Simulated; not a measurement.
`BC([SiH3])BCl` + `CCO` → `CCOBCl` + `BC[SiH3]`  (ligand exchange at a B–C bond)

Computed with an electronic-structure code on PBE0-D4/def2-TZVP structures; ΔE is electronic, products minus reactants. CCSD(T)/CBS is the MP2 limit (def2-TZVPP, def2-QZVPP) plus CCSD(T) − MP2 in def2-TZVPP, frozen cores. Functionals use def2-TZVPP. B3LYP here is the variant with VWN-RPA as its local correlation; programs differ in this. One conformer a species, not always the lowest.

```json
{"level": "B3LYP-D4", "ΔE (kJ/mol)": "-118.9"}
{"level": "HF/CBS(def2)", "ΔE (kJ/mol)": "-137.3"}
```

**Question.** What does CCSD(T)/CBS give? (Estimate.)

**Answer.** The program gave: -109.5 kJ/mol. The listed levels differ from it by -9.4, -27.8 kJ/mol.

Largest T1 diagnostic among the species: 0.012.

In def2-TZVPP, CCSD(T) changes the Hartree–Fock value by +24.5 kJ/mol (the triples alone add +3.2 kJ/mol) and MP2 changes it by +27.3 kJ/mol. The D4 term adds +6.0 kJ/mol with B3LYP and +3.1 kJ/mol with PBE0; it sums over pairs of atoms, weighted by their polarisabilities, and B3LYP, whose exchange is more repulsive, gets the larger term.

CCSD(T)/CBS has its own doubt, a few kJ/mol and more with outer-core shells, so smaller differences from it don't rank the levels.

Wall-clock times of runs on species here (9 to 12 atoms): PBE0-D4/def2-TZVPP single point (4 runs), 1.4 to 4.6 s each; PBE0-D4/def2-TZVP vibrational analysis (3 runs), 63 to 96 s each. They ran on 2 to 4 threads of Arm Neoverse V1 or Intel Xeon Platinum 8581C (where recorded). Some hosts were shared with other jobs. The program was a development build.
